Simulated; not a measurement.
Co III, configuration [Ne] 3s2 3p5 3d7 4s1 (not the ground configuration).

All-electron calculation, scalar-relativistic Kohn-Sham, exchange-only B88, spin-unpolarised, spherical densities, finite nucleus; Fermi nuclear charge, rms radius 3.7875 fm. Program: a radial shooting solver on a logarithmic mesh with Libxc functionals.

Energy parts (eV):
total: -37794.058
kinetic: 38311.429
electron-nucleus: -89929.704
Hartree: 15389.461
exchange: -1565.244

Orbitals (lengths in bohr, moments of r in powers of bohr; r(90%) holds 90 % of the orbital's charge):
| orbital | occ. | eigenvalue (eV) | r(90%) | <r^2> |
|---|---|---|---|---|
| 1s | 2 | -7626.575 | 0.100 | 0.004246 |
| 2s | 2 | -927.1987 | 0.396 | 0.07700 |
| 2p | 6 | -798.6857 | 0.368 | 0.06206 |
| 3s | 2 | -128.5106 | 1.15 | 0.6796 |
| 3p | 5 | -91.6189 | 1.24 | 0.7621 |
| 3d | 7 | -33.1291 | 1.62 | 1.161 |
| 4s | 1 | -22.6258 | 3.43 | 6.158 |
| 4p | 0 | -15.9123 | 4.13 | 8.810 |

The highest occupied level is 4s at -22.626 eV. The electron density at the nucleus is 1.739e+04 e/bohr^3 (large components only). Summed over all electrons, <r^2> = 19.99 bohr^2, which gives a Langevin (diamagnetic) susceptibility term of -15.8 x 10^-6 cm^3/mol.

Cost: the calculation behind this took 0.09 s on one thread of Arm Neoverse V2. The host was shared, so the time is rough.
